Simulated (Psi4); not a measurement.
ClRb, singlet, at a GFN2-xTB geometry (such geometries of metal compounds can be far from the true shape) (core potentials on Rb).

Input for Psi4:
```
memory 2 GB

molecule {
0 1
Rb   -0.00000000   -0.00000000   -0.85719931
Cl    0.00000000    0.00000000    1.86566909
}

set {
  basis def2-tzvp
}

energy('scf')
print_variables()
```

Q: Give the dipole moment at the level HF/def2-TZVP (Psi4).

A: 10.73 D

Q: What nuclear repulsion energy does HF/def2-TZVP give?

A: 29.7349 Eh

Q: Estimate the total energy that HF/def2-TZVP returns for this input.

A: -483.3915 Eh

Q: Predict the number of basis functions from HF/def2-TZVP.

A: 70
